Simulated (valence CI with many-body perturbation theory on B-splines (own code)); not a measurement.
# Bh26+: E2, M1 decay

Method: relativistic CI+MBPT: three valence electrons over a frozen Dirac-Fock core [Xe] 4f14 5d10, a basis of 7 s, 7 p, 7 d, 7 f, 4 g, 2 h functions for each j, with the one-electron correlation potential Σ1 (screened to all orders), the two-electron term Σ2, the three-electron term Σ3, Breit, model QED; selected single and double excitations, second order for the rest, scaled by the run's own slope (own B-spline code, finite nucleus).

The last digits are not significant, and no measured levels were compared; by estimate large intervals hold to a few tenths of a per cent, small ones and those within an open d or f shell to about a per cent. Excitations out of the core, of the other parity, are not computed and may begin above about 142 eV (a cautious bound); beyond it only levels of the ground parity were kept, without lifetimes. The start configuration was taken from a lighter ion of the sequence.

Lines 1 to 50 of 91 in falling wavelength, among levels below 142.17 eV, chosen from the decays that carry over 1 % of a level's rate. Wavelengths and rates use the calculated energies. Electric multipoles are in the length gauge, E1 and E2 with the static RPA response of the core. Weak lines are less certain than strong ones. Lines between different terms over intervals too small for the method are left out, as are lines whose strength nearly cancels. Where a level lies close to another of its J and parity, the split of strength between their lines is uncertain.

Levels are named by their leading jj configuration (3d3/2^4 stands for four electrons in 3d with j = 3/2), which in mixed levels can hold well under half, so a name can repeat and another be missing. Letters in brackets count levels of one name in rising energy.

```
λ vac (Å)                        Upper                        Lower  Type   A (s⁻¹)  Branch %
    15260           (5f5/2^2 6s) J=5/2           (5f5/2^2 6s) J=3/2    M1  6.72e+00      91.8
    11650           (5f5/2^2 6s) J=9/2           (5f5/2^2 6s) J=7/2    M1  1.53e+01      80.2
     7978       (5f5/2^2 5f7/2) J=15/2       (5f5/2^2 5f7/2) J=13/2    M1  2.26e+01      90.0
     7008       (5f5/2 5f7/2^2) J=15/2   (5f5/2 5f7/2^2) J=13/2 [a]    M1  2.10e+01       1.1
     6876           (5f5/2^2 6s) J=3/2           (5f5/2^2 6s) J=7/2    E2  2.55e-03     100.0
     6031   (5f5/2 5f7/2 6s) J=5/2 [b]   (5f5/2 5f7/2 6s) J=5/2 [a]    M1  3.80e+01       1.4
     4856       (5f5/2^2 5f7/2) J=13/2   (5f5/2^2 5f7/2) J=11/2 [a]    M1  1.88e+02      79.0
     4740           (5f5/2^2 6s) J=5/2           (5f5/2^2 6s) J=7/2    M1  4.12e-01       5.6
     4100      (5f5/2 5f7/2 6s) J=13/2  (5f5/2 5f7/2 6s) J=11/2 [a]    M1  2.66e+02      66.3
     4000       (5f5/2 5f7/2^2) J=17/2       (5f5/2 5f7/2^2) J=15/2    M1  9.36e+01       8.7
     3268  (5f5/2 5f7/2 6s) J=11/2 [b]   (5f5/2 5f7/2 6s) J=9/2 [a]    M1  6.39e+01       1.7
     2984   (5f5/2 5f7/2 6s) J=7/2 [a]           (5f5/2^2 6s) J=5/2    M1  7.31e+02      14.5
     2970   (5f5/2 5f7/2^2) J=13/2 [a]       (5f5/2^2 5f7/2) J=13/2    M1  3.10e+02       7.2
     2840    (5f5/2^2 5f7/2) J=7/2 [c]              (5f5/2^3) J=5/2    M1  1.13e+03       7.2
     2824       (5f5/2 5f7/2^2) J=15/2       (5f5/2^2 5f7/2) J=15/2    M1  6.96e+02      35.1
     2814          (5f7/2^2 6s) J=13/2      (5f5/2 5f7/2 6s) J=13/2    M1  3.31e+02       4.0
     2519    (5f5/2^2 5f7/2) J=5/2 [a]              (5f5/2^3) J=3/2    M1  1.09e+03       9.4
     2499    (5f5/2^2 5f7/2) J=3/2 [a]              (5f5/2^3) J=3/2    M1  1.01e+03      23.7
     2446  (5f5/2 5f7/2 6s) J=11/2 [a]           (5f5/2^2 6s) J=9/2    M1  1.89e+03      90.1
     2442           (5f7/2^2 6s) J=9/2   (5f5/2 5f7/2 6s) J=7/2 [b]    M1  5.07e+02       3.0
     2423    (5f5/2 5f7/2^2) J=9/2 [a]    (5f5/2^2 5f7/2) J=7/2 [b]    M1  5.28e+02       1.9
     2395   (5f5/2^2 5f7/2) J=11/2 [a]              (5f5/2^3) J=9/2    M1  2.30e+03      96.3
     2364    (5f5/2^2 5f7/2) J=5/2 [b]              (5f5/2^3) J=5/2    M1  5.87e+02       6.7
     2294       (5f5/2 5f7/2 6s) J=1/2           (5f5/2^2 6s) J=1/2    M1  6.46e+02       1.1
     2291   (5f5/2 5f7/2^2) J=11/2 [b]   (5f5/2^2 5f7/2) J=11/2 [b]    M1  9.98e+02       1.1
     2266   (5f5/2 5f7/2 6s) J=9/2 [a]           (5f5/2^2 6s) J=9/2    M1  8.97e+01       5.0
     2264             (5f7/2^3) J=15/2       (5f5/2 5f7/2^2) J=15/2    M1  1.10e+03       8.3
     2205           (5f7/2^2 6s) J=9/2   (5f5/2 5f7/2 6s) J=9/2 [b]    M1  7.54e+02       4.4
     2196   (5f5/2 5f7/2 6s) J=7/2 [b]           (5f5/2^2 6s) J=5/2    M1  4.44e+02       1.4
     2129    (5f5/2 5f7/2^2) J=7/2 [a]    (5f5/2^2 5f7/2) J=5/2 [a]    M1  2.06e+03       2.1
     2106   (5f5/2 5f7/2^2) J=13/2 [b]   (5f5/2^2 5f7/2) J=11/2 [b]    M1  4.43e+02       1.3
     2094    (5f5/2 5f7/2^2) J=9/2 [b]    (5f5/2^2 5f7/2) J=7/2 [c]    M1  1.39e+03       1.6
     2086       (5f5/2 5f7/2^2) J=15/2       (5f5/2^2 5f7/2) J=13/2    M1  1.06e+03      53.4
     2052    (5f5/2^2 5f7/2) J=7/2 [a]           (5f5/2 6s^2) J=5/2    M1  7.04e+02       6.2
     2041   (5f5/2 5f7/2 6s) J=5/2 [a]           (5f5/2^2 6s) J=3/2    M1  1.38e+03      13.3
     2009   (5f5/2 5f7/2^2) J=11/2 [a]       (5f5/2^2 5f7/2) J=13/2    M1  1.76e+02       2.0
     1991           (5f7/2^2 6s) J=5/2   (5f5/2 5f7/2 6s) J=5/2 [b]    M1  1.60e+03       1.8
     1986    (5f5/2^2 5f7/2) J=7/2 [b]           (5f5/2 6s^2) J=5/2    M1  8.22e+02       8.9
     1976    (5f5/2 5f7/2^2) J=3/2 [a]    (5f5/2^2 5f7/2) J=3/2 [a]    M1  2.49e+03       5.2
     1973              (5f7/2^3) J=3/2    (5f5/2 5f7/2^2) J=5/2 [a]    M1  1.51e+03       1.4
     1943           (5f7/2^2 6s) J=7/2   (5f5/2 5f7/2 6s) J=7/2 [b]    M1  6.42e+02       1.2
     1930    (5f5/2 5f7/2^2) J=9/2 [a]    (5f5/2^2 5f7/2) J=9/2 [a]    M1  2.08e+03       7.7
     1897   (5f5/2 5f7/2 6s) J=9/2 [a]           (5f5/2^2 6s) J=7/2    M1  1.60e+03      90.0
     1888           (5f7/2^2 6s) J=9/2   (5f5/2 5f7/2 6s) J=7/2 [a]    M1  8.93e+02       5.2
     1864   (5f5/2 5f7/2 6s) J=9/2 [b]           (5f5/2^2 6s) J=9/2    M1  6.20e+02       3.5
     1843   (5f5/2 5f7/2^2) J=13/2 [a]   (5f5/2^2 5f7/2) J=11/2 [a]    M1  3.53e+03      82.5
     1833           (5f7/2^2 6s) J=7/2   (5f5/2 5f7/2 6s) J=5/2 [a]    M1  1.39e+03       2.5
     1831   (5f5/2 5f7/2 6s) J=7/2 [a]           (5f5/2^2 6s) J=7/2    M1  2.44e+02       4.8
     1822           (5f7/2^2 6s) J=9/2   (5f5/2 5f7/2 6s) J=9/2 [a]    M1  4.22e+02       2.5
     1800    (5f5/2^2 5f7/2) J=9/2 [a]              (5f5/2^3) J=9/2    M1  1.55e+03      36.4
```

The calculation behind this took 2 min on one thread of Intel Xeon at 2.3 GHz. The host was shared with other jobs.
